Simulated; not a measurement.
Values are calculated unless marked as measured or tabulated.
The rhenium ion Re13+, configuration [Kr] 4d10 4f13 5s2 5d1 (not the ground configuration).

Level of theory: Dirac Kohn-Sham, HCTH/407, spin-unpolarised, spherical densities, point nucleus; open shells are shared between the two j in proportion to 2j + 1 (a radial shooting solver on a logarithmic mesh with Libxc functionals).

Energy parts (eV):
| part | energy |
|---|---|
| total | -453603.01 |
| kinetic | 513159.71 |
| electron-nucleus | -1118808.46 |
| Hartree | 161118.09 |
| exchange-correlation | -9072.35 |

Orbitals (lengths in bohr, moments of r in powers of bohr; r(max) is where P^2 peaks):
| orbital | occ. | eigenvalue (eV) | r(max) | <r> | <r^4> |
|---|---|---|---|---|---|
| 1s1/2 | 2 | -71811.81 | 0.01124 | 0.01804 | 5.461e-07 |
| 2s1/2 | 2 | -12668.38 | 0.06472 | 0.07557 | 0.00008117 |
| 2p1/2 | 2 | -12136.54 | 0.04801 | 0.06245 | 0.00004874 |
| 2p3/2 | 4 | -10696.38 | 0.05495 | 0.07052 | 0.00007184 |
| 3s1/2 | 2 | -3132.342 | 0.1822 | 0.1968 | 0.002984 |
| 3p1/2 | 2 | -2894.646 | 0.1704 | 0.1868 | 0.002625 |
| 3p3/2 | 4 | -2581.401 | 0.1846 | 0.2017 | 0.003497 |
| 3d3/2 | 4 | -2182.208 | 0.1443 | 0.1762 | 0.002356 |
| 3d5/2 | 6 | -2114.041 | 0.1482 | 0.1808 | 0.002571 |
| 4s1/2 | 2 | -854.5462 | 0.4123 | 0.4387 | 0.06830 |
| 4p1/2 | 2 | -755.0345 | 0.4115 | 0.4426 | 0.07373 |
| 4p3/2 | 4 | -681.1053 | 0.4411 | 0.4751 | 0.09720 |
| 4d3/2 | 4 | -517.2597 | 0.4360 | 0.4867 | 0.1181 |
| 4d5/2 | 6 | -503.3982 | 0.4452 | 0.4973 | 0.1283 |
| 5s1/2 | 2 | -312.5464 | 0.8915 | 0.9378 | 1.326 |
| 4f5/2 | 5.57143 | -294.6656 | 0.4068 | 0.5320 | 0.2194 |
| 4f7/2 | 7.42857 | -291.8585 | 0.4113 | 0.5379 | 0.2284 |
| 5p1/2 | 0 | -277.5039 | 0.9314 | 0.9859 | 1.646 |
| 5p3/2 | 0 | -260.9733 | 0.9904 | 1.044 | 2.056 |
| 5d3/2 | 0.4 | -206.6736 | 1.096 | 1.168 | 3.324 |
| 5d5/2 | 0.6 | -203.8472 | 1.114 | 1.186 | 3.519 |
| 6s1/2 | 0 | -163.5612 | 1.713 | 1.702 | 13.66 |
| 5f5/2 | 0 | -143.7858 | 1.376 | 1.457 | 8.360 |
| 5f7/2 | 0 | -143.2446 | 1.385 | 1.464 | 8.514 |
| 6d3/2 | 0 | -119.3418 | 2.113 | 2.067 | 30.95 |
| 6d5/2 | 0 | -118.1372 | 2.136 | 2.088 | 32.20 |

The highest occupied level is 5d5/2 at -203.85 eV. The configuration is held as typed, so some empty levels lie below it. Summed over all electrons, <r^2> = 13.47 bohr^2, which gives a Langevin (diamagnetic) susceptibility term of -10.7 x 10^-6 cm^3/mol.

Run time: the run behind this took 0.18 s of wall time on one thread of Arm Neoverse V2. The host was shared with other jobs.
